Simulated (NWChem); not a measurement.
```csv
,SMILES,formula,geometry optimised at
A,[NH2][CdH],CdNH3,PBE0/def2-SVP
B,SS,H2S2,PBE0/def2-SVP
C,[AsH3],AsH3,PBE0/def2-SVP
D,[NH2][Cd][Cl],CdNH2Cl,PBE0/def2-SVP
```

Task: Rank by vertical ionisation energy (ΔSCF), lowest first, as NWChem gives it at PBE/def2-SVP; def2 core potentials past Kr. Flexible species stand in one conformer each, which need not be the lowest.

Result: A (8.82 eV), D (9.14 eV), B (9.70 eV), C (10.37 eV)
